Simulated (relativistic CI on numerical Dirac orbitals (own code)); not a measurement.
**Inner-shell lines of Cu XXV**

Computed by Dirac-Coulomb-Breit CI, KLI orbitals optimised for each configuration, QED by a radiative potential, unscaled Slater integrals (own radial code, finite nucleus).

Configuration list: 1s2 2s2 2p, 1s 2s2 2p2, 1s 2s2 2p 3p, 1s2 2s 2p2, 1s 2s 2p3, 1s 2s 2p2 3p. Levels of other configurations are missing.

The table holds the strongest lines. The upper levels have an inner-shell vacancy. Auger decay, open to those above the ionisation limit, is not computed, and radiative decays to configurations outside the model are missing too. Absolute energies can be off by a few tenths of a per cent, so close lines can change order. LS names give the leading component, which can be well under half, for lower levels too. Brackets number the levels in order of energy.

| E (eV) | Upper | Lower | A (s⁻¹) | gA (s⁻¹) |
| --- | --- | --- | --- | --- |
| 8229.6 | 1s 2s 2p3 2D°_5/2 [33] | 1s2 2s 2p2 2P_3/2 [10] | 3.02e+14 | 1.81e+15 |
| 8236.2 | 1s 2s 2p3 2D°_3/2 [28] | 1s2 2s 2p2 2D_5/2 [7] | 1.55e+14 | 6.20e+14 |
| 8237.2 | 1s 2s 2p3 4D°_7/2 [23] | 1s2 2s 2p2 4P_5/2 [5] | 3.41e+14 | 2.73e+15 |
| 8239.6 | 1s 2s 2p3 2P°_1/2 [34] | 1s2 2s 2p2 2S_1/2 [9] | 2.85e+14 | 5.70e+14 |
| 8240.6 | 1s 2s 2p3 4S°_3/2 [24] | 1s2 2s 2p2 4P_5/2 [5] | 3.88e+14 | 1.55e+15 |
| 8241.7 | 1s 2s 2p3 4D°_5/2 [21] | 1s2 2s 2p2 4P_3/2 [4] | 3.62e+14 | 2.17e+15 |
| 8242.5 | 1s 2s 2p3 2D°_3/2 [28] | 1s2 2s 2p2 2D_3/2 [6] | 4.22e+14 | 1.69e+15 |
| 8243.0 | 1s 2s 2p3 2P°_3/2 [35] | 1s2 2s 2p2 2S_1/2 [9] | 3.92e+14 | 1.57e+15 |
| 8245.8 | 1s 2s 2p3 2D°_5/2 [29] | 1s2 2s 2p2 2D_5/2 [7] | 7.53e+14 | 4.52e+15 |
| 8246.2 | 1s 2s 2p3 2D°_3/2 [31] | 1s2 2s 2p2 2P_1/2 [8] | 2.74e+14 | 1.10e+15 |
| 8247.8 | 1s 2s 2p3 2P°_1/2 [32] | 1s2 2s 2p2 2P_1/2 [8] | 3.34e+14 | 6.67e+14 |
| 8248.0 | 1s 2s2 2p2 2D_5/2 [17] | 1s2 2s2 2p 2P°_3/2 [2] | 2.98e+14 | 1.79e+15 |
| 8250.1 | 1s 2s 2p3 4D°_3/2 [20] | 1s2 2s 2p2 4P_1/2 [3] | 5.09e+14 | 2.04e+15 |
| 8250.4 | 1s 2s 2p3 4S°_3/2 [24] | 1s2 2s 2p2 4P_3/2 [4] | 6.38e+14 | 2.55e+15 |
| 8254.5 | 1s 2s 2p3 4S°_3/2 [30] | 1s2 2s 2p2 2D_3/2 [6] | 2.03e+14 | 8.10e+14 |
| 8254.8 | 1s 2s 2p3 4D°_1/2 [22] | 1s2 2s 2p2 4P_1/2 [3] | 3.81e+14 | 7.62e+14 |
| 8256.8 | 1s 2s 2p3 2P°_3/2 [36] | 1s2 2s 2p2 2P_3/2 [10] | 3.25e+14 | 1.30e+15 |
| 8258.4 | 1s 2s 2p3 4P°_3/2 [26] | 1s2 2s 2p2 4P_5/2 [5] | 2.96e+14 | 1.18e+15 |
| 8259.0 | 1s 2s2 2p2 2P_1/2 [15] | 1s2 2s2 2p 2P°_1/2 [1] | 8.29e+14 | 1.66e+15 |
| 8259.4 | 1s 2s 2p3 4P°_5/2 [27] | 1s2 2s 2p2 4P_5/2 [5] | 4.29e+14 | 2.57e+15 |
| 8260.0 | 1s 2s 2p3 2D°_3/2 [31] | 1s2 2s 2p2 2D_3/2 [6] | 3.50e+14 | 1.40e+15 |
| 8260.6 | 1s 2s 2p3 2S°_1/2 [37] | 1s2 2s 2p2 2P_3/2 [10] | 9.63e+14 | 1.93e+15 |
| 8260.7 | 1s 2s2 2p2 2D_3/2 [16] | 1s2 2s2 2p 2P°_1/2 [1] | 5.03e+14 | 2.01e+15 |
| 8261.6 | 1s 2s 2p3 2P°_1/2 [32] | 1s2 2s 2p2 2D_3/2 [6] | 6.22e+14 | 1.24e+15 |
| 8263.9 | 1s 2s2 2p2 2P_3/2 [18] | 1s2 2s2 2p 2P°_3/2 [2] | 9.20e+14 | 3.68e+15 |
| 8264.2 | 1s 2s 2p3 2D°_5/2 [33] | 1s2 2s 2p2 2D_5/2 [7] | 1.63e+14 | 9.76e+14 |
| 8264.6 | 1s 2s 2p3 2P°_1/2 [34] | 1s2 2s 2p2 2P_1/2 [8] | 3.45e+14 | 6.90e+14 |
| 8267.1 | 1s 2s 2p3 4P°_1/2 [25] | 1s2 2s 2p2 4P_3/2 [4] | 3.75e+14 | 7.51e+14 |
| 8275.4 | 1s 2s 2p3 2P°_3/2 [35] | 1s2 2s 2p2 2D_5/2 [7] | 4.04e+14 | 1.62e+15 |
| 8276.3 | 1s 2s2 2p2 2S_1/2 [19] | 1s2 2s2 2p 2P°_3/2 [2] | 4.46e+14 | 8.93e+14 |
| 9551.0 | 1s 2s 2p2 3p 4D°_7/2 [68] | 1s2 2s 2p2 4P_5/2 [5] | 8.80e+13 | 7.04e+14 |
| 9551.7 | 1s 2s 2p2 3p 4D°_5/2 [62] | 1s2 2s 2p2 4P_3/2 [4] | 9.21e+13 | 5.53e+14 |
| 9552.4 | 1s 2s 2p2 3p 4P°_5/2 [69] | 1s2 2s 2p2 4P_5/2 [5] | 8.58e+13 | 5.15e+14 |
| 9587.8 | 1s 2s2 2p 3p 2D_3/2 [45] | 1s2 2s2 2p 2P°_1/2 [1] | 1.44e+14 | 5.76e+14 |
| 9588.6 | 1s 2s2 2p 3p 2D_5/2 [58] | 1s2 2s2 2p 2P°_3/2 [2] | 1.23e+14 | 7.40e+14 |

Run time: the calculation behind this took 0.18 s of wall time on one thread (processor not recorded).
